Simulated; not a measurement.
CH7AlBNSi can be A, `B/C=[N]\[AlH][SiH3]`, or B, `C[N]1B[SiH2][AlH]1`.

Program: an electronic-structure code. Geometries: PBE0-D4/def2-TZVP. ΔE: electronic, gas phase. CCSD(T)/CBS is the MP2 limit (def2-TZVPP, def2-QZVPP) plus CCSD(T) − MP2 in def2-TZVPP, frozen cores. DFT in def2-TZVPP. B3LYP here is the variant with VWN-RPA as its local correlation; programs differ in this. Each species was taken in one conformer, which may not be the lowest. Close contacts that the SMILES don't draw, and that count in the energies: N···B 1.76 Å in `B/C=[N]\[AlH][SiH3]`.

(1) Which isomer does CCSD(T)/CBS put lower? Give the gap. (An estimate is asked.)

(2) Give E(B) − E(A) in kJ/mol with ωB97M-V, PBE0-D4, HF/def2-TZVPP, CCSD(T)/def2-TZVPP, MP2/def2-TZVPP, CCSD/def2-TZVPP, B3LYP. (Best estimate.)

Largest T1 diagnostic: 0.016.

Answers

(1) The program gave: B, by 149.9 kJ/mol.

(2) The calculation gave: ωB97M-V -148.1, PBE0-D4 -158.3, HF/def2-TZVPP -157.3, CCSD(T)/def2-TZVPP -147.8, MP2/def2-TZVPP -150.1, CCSD/def2-TZVPP -151.9, B3LYP -145.7. None reverses the order clearly.

In def2-TZVPP, CCSD(T) changes the Hartree–Fock value by +9.5 kJ/mol (the triples alone add +4.0 kJ/mol) and MP2 changes it by +7.2 kJ/mol. From PBE to PBE0 (25 % exact exchange), in def2-TZVPP and without D4, E(B) − E(A) moves by −12.8 kJ/mol.

Wall times of runs on species here (12 atoms): PBE0-D4/def2-TZVPP single point (2 runs), 3.5 to 3.6 s each; wB97M-V/def2-TZVPP single point (2 runs), 14 s each; PBE0-D4/def2-TZVP relaxation (2 runs), 41 s to 1.7 min each; PBE0-D4/def2-TZVP vibrational analysis, 3 min. They ran on 4 threads of Arm Neoverse V1. The hosts were shared, and the program was a development build.
